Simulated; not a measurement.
`CO[Si](O)(Cl)Cl` + `[NH2][GeH]` → `CO[SiH](Cl)Cl` + `[NH2][Ge][OH]`  (redistribution)

Gas-phase electronic energies from the program, PBE0-D4/def2-TZVP geometries. CCSD(T)/CBS is the MP2 limit (def2-TZVPP, def2-QZVPP) plus CCSD(T) − MP2 in def2-TZVPP, frozen cores. DFT in def2-TZVPP. B3LYP here is the variant with VWN-RPA as its local correlation; programs differ in this. For Ge outer-core shells are correlated without core-valence functions, which leaves a few kJ/mol of doubt a bond. Scalar relativity is left out up to krypton. One conformer a species, not always the lowest.

(1) Is it downhill or uphill in electronic energy at CCSD(T)/CBS, and by how much? (An estimate is asked.)

(2) What do these levels give: B3LYP-D4, ωB97X-V, B2PLYP, PBE, r2SCAN, B3LYP, MP2/def2-TZVPP, SCS-MP2/def2-TZVPP, CCSD/def2-TZVPP, HF/def2-QZVPP, MP2/def2-QZVPP, CCSD/CBS(def2)? (Best estimate.)

Largest T1 diagnostic among the species: 0.015.

Answers

(1) The program gave: Uphill: ΔE = +0.25 eV.

(2) The calculation gave: B3LYP-D4 0.23, ωB97X-V 0.23, B2PLYP 0.20, PBE 0.15, r2SCAN 0.24, B3LYP 0.19, MP2/def2-TZVPP 0.22, SCS-MP2/def2-TZVPP 0.21, CCSD/def2-TZVPP 0.28, HF/def2-QZVPP 0.32, MP2/def2-QZVPP 0.21, CCSD/CBS(def2) 0.26 eV.

From PBE to PBE0 (25 % exact exchange), in def2-TZVPP and without D4, ΔE moves by +0.08 eV. In def2-TZVPP, CCSD(T) changes the Hartree–Fock value by −0.06 eV (the triples alone add −0.02 eV) and MP2 changes it by −0.10 eV. The D4 term adds +0.04 eV with B3LYP and +0.02 eV with PBE0; it sums over pairs of atoms, weighted by their polarisabilities, and B3LYP, whose exchange is more repulsive, gets the larger term.

Wall-clock times of runs on species here (5 to 10 atoms): PBE0-D4/def2-TZVPP single point (4 runs), 1.1 to 3.3 s each on 2 to 4 threads, plus one NVIDIA H100 GPU for one of the runs; CCSD(T)/def2-QZVPP single point, 65 s on 2 threads. They ran on AMD EPYC 7R13 or Arm Neoverse V1 (where recorded). Some hosts and some GPUs were shared, and the program was a development build.
